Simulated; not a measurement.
One geometry of Be(iPr)2 (C₆H₁₄Be), several levels of theory.

```yaml
crystal:
  periodic: [false, false, false]
  atoms:
    - {symbol: Be, position_ang: [0.002900, 0.006024, 0.001388]}
    - {symbol: C, position_ang: [-0.050509, 0.000941, 1.699190]}
    - {symbol: C, position_ang: [-0.668051, -1.291560, 2.273554]}
    - {symbol: C, position_ang: [-0.741398, 1.251404, 2.282677]}
    - {symbol: C, position_ang: [0.052896, 0.005433, -1.696675]}
    - {symbol: C, position_ang: [0.733925, -1.252805, -2.275234]}
    - {symbol: C, position_ang: [0.675099, 1.290453, -2.282245]}
    - {symbol: H, position_ang: [1.019395, 0.030597, 2.026742]}
    - {symbol: H, position_ang: [-0.143149, -2.206894, 1.926492]}
    - {symbol: H, position_ang: [-1.736710, -1.400948, 1.986456]}
    - {symbol: H, position_ang: [-0.639730, -1.304076, 3.387709]}
    - {symbol: H, position_ang: [-0.714085, 1.257123, 3.396916]}
    - {symbol: H, position_ang: [-0.269787, 2.197906, 1.942872]}
    - {symbol: H, position_ang: [-1.814516, 1.301393, 1.995743]}
    - {symbol: H, position_ang: [-1.018554, -0.020260, -2.019723]}
    - {symbol: H, position_ang: [0.259491, -2.194528, -1.926120]}
    - {symbol: H, position_ang: [1.808419, -1.306270, -1.994181]}
    - {symbol: H, position_ang: [0.700110, -1.266180, -3.389198]}
    - {symbol: H, position_ang: [0.641567, 1.295577, -3.396291]}
    - {symbol: H, position_ang: [0.156972, 2.211056, -1.939065]}
    - {symbol: H, position_ang: [1.745716, 1.395594, -2.000999]}
basis:
  gaussian: {orbitals: def2-TZVP, initial_orbitals: start.molden}
correlation: {method: mp2}
scf: {omitted_lower_state_checks: [starts]}
output: {orbitals: {seedname: orbitals}}
```

The file start.molden holds the orbitals of an earlier run on this structure, at another level or in another basis.

```sh
$ dft run in.yaml --threads 4 --pin off --events-out ev --progress --plain --max-ram 4787MiB
```

Shortened log:

```
Functional definition: HF
2041 factors; integrals over basis functions are off by at most 1.4e-3 eV
mean field evaluation 1: about -6803.5217 eV, gradient 2.6e1 eV
mean field evaluation 2: about -6804.3388 eV, gradient 7.6e-1 eV
mean field evaluation 4: about -6804.5484 eV, gradient 5.0e-3 eV
mean field evaluation 8: about -6804.5484 eV, gradient 1.9e-6 eV
mean field -6804.54839464 eV, -250.0625412143 hartree, gradient 1.8e-6 eV, S^2 0.000000; 0 other end points of the search recorded, 0 dependent functions left out
6 core orbitals not correlated: weight in the atoms' cores, before any rotation towards them, 1.000 or more for the frozen orbitals, at most 0.000 for the correlated occupied ones
reference -6804.54839464 eV, -250.0625412143 hartree; 21, 21 occupied and 262, 262 virtual orbitals, 2041 factors
second order -29.85264929 eV of doubles, -0.00000000 eV of singles
Total energy: -6834.40104392 eV, -251.1596058408 hartree
Checks for a lower state left out: starts
```

Run time 2.8 s (4 threads of Intel Xeon 6975P-C on a shared host), peak host memory 0.86 GiB.

As the first input, with `gaussian: {orbitals: STO-3G}`, `hamiltonian: {xc: hf}` and without the key `correlation` (abridged; 0.15 s):

```
Functional definition: HF
mean field -6722.18115902 eV, -247.0356011360 hartree, gradient 1.2e-5 eV, S^2 0.000000
Total energy: -6722.18115902 eV, -247.0356011360 hartree
Checks for a lower state left out: starts
```

First input, but with `gaussian: {orbitals: def2-SVP, initial_orbitals: start.molden}`, `hamiltonian: {xc: pbe0, dispersion: d4}` and without the key `correlation` (abridged; 1.2 s):

```
Functional definition: PBE0
mean field -6838.07189142 eV, -251.2945069981 hartree, gradient 1.9e-5 eV, S^2 0.000000
Total energy: -6838.39714146 eV, -251.3064597166 hartree
Checks for a lower state left out: starts
```

The first input with `hamiltonian: {xc: {name: r2SCAN0}, dispersion: d4}` and without the key `correlation` (abridged; 3.3 s):

```
Functional definition: r2SCAN0
mean field -6849.10441910 eV, -251.6999449124 hartree, gradient 7.2e-6 eV, S^2 0.000000
Total energy: -6849.22818214 eV, -251.7044931199 hartree
Checks for a lower state left out: starts
```

Geometry: PBE-D4/def2-SVP.

Correlated methods freeze 6 core orbitals. Another isomer (singlet) lies 0.58 eV lower at PBE0-D4/def2-TZVP; other spin states weren't run for this one.
